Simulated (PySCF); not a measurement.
Magnetic shielding above rings: a mixed set.

Probes without a nucleus sit at each ring's centroid and 1 Å off its mean plane on both sides; NICS is minus the shielding there, NICSzz its component along the normal. Level: GIAO PBE0/pcSseg-1 (PySCF, non-relativistic, gas phase) on the GFN2-xTB geometries, one conformer each. Atom numbers follow the mapped SMILES.

Question: Order these rings by mean NICS(1)zz, lowest (most negative) first (ppm).
A. ring C7–C8–C9 in `[CH3:1][O:2][SiH2:3][N:4]([SiH3:5])[SiH2:6][CH:7]1[CH2:8][CH2:9]1`
B. ring C5–C6–C7–S8–C9 in `[O:1]=[P:2]([OH:3])([OH:4])[c:5]1[cH:6][cH:7][s:8][cH:9]1`
C. ring C3–P4–C5–P6–C7–P9 in `[CH:1]#[C:2][c:3]1[p:4][cH:5][p:6][c:7]([SiH3:8])[p:9]1`
D. ring Si7–C8–C9 in `[CH3:1][CH2:2][O:3][SiH2:4][N:5]([SiH3:6])[SiH:7]1[CH2:8][CH2:9]1`
E. ring C4–C5–C6–C7–C8–C9 in `[CH3:1][C:2](=[S:3])[c:4]1[cH:5][cH:6][cH:7][cH:8][c:9]1[CH3:10]`
F. ring C3–C4–N5–N6–N7 in `[CH3:1][S:2][c:3]1[cH:4][n-:5][n:6][n:7]1` (charge -1)
G. ring C3–C4–C5–C6–S7 in `[CH3:1][O:2][C@H:3]1[CH2:4][CH:5]=[CH:6][S:7]1`

Answer: F (-34.3), B (-27.5), E (-25.8), A (-23.6), C (-21.0), D (-14.3), G (-2.8).

| SMILES | ring | NICS(0) | NICS(1) | NICS(1)zz | HOMA | rms pucker (Å) | ring atoms with four or more neighbours |
| --- | --- | --- | --- | --- | --- | --- | --- |
| CSc1c[n-]nn1 | 5-membered ring with 3 N; formal bonds all aromatic | -10.5 | -13.4 | -34.3 | 1.00 | 0.00 | 0 |
| O=P(O)(O)c1ccsc1 | 5-membered ring with S; formal bonds all aromatic | -13.1 | -11.8 | -27.5 | 0.80 | 0.00 | 0 |
| CC(=S)c1ccccc1C | 6-membered carbocycle; formal bonds all aromatic | -7.9 | -10.6 | -25.8 | 0.97 | 0.01 | 0 |
| CO[SiH2]N([SiH3])[SiH2]C1CC1 | 3-membered carbocycle; formal bonds all single | -45.5 | -8.7 | -23.6 | – | 0.00 | 3 |
| C#Cc1pcpc([SiH3])p1 | 6-membered ring with 3 P; formal bonds all aromatic | -5.3 | -9.0 | -21.0 | 0.77 | 0.00 | 0 |
| CCO[SiH2]N([SiH3])[SiH]1CC1 | 3-membered ring with Si; formal bonds all single | -24.0 | -7.4 | -14.3 | – | 0.00 | 3 |
| CO[C@H]1CC=CS1 | 5-membered ring with S; formal bonds 1 double, 4 single | -5.0 | -3.2 | -2.8 | – | 0.07 | 2 |

NICS(0) gives another order. The isotropic NICS(1) gives another order. Over the 4 rings with a HOMA value its correlation coefficient with NICS(1)zz is -0.72. HOMA uses Krygowski's 1993 parameters; it is left out where a ring has a four-coordinate atom, a triple bond, no multiple bond or a kind of bond without parameters. NICS(1) and NICS(1)zz are means over the two faces.

Cost: 7 timed runs behind this (PBE0/pcSseg-1 NMR shielding; inputs of 11 to 24 atoms) took 24 s to 2.5 min of wall time each (median 44 s), on one thread of various Arm Neoverse processors (where recorded). Some hosts were shared with other jobs, which can slow a run.
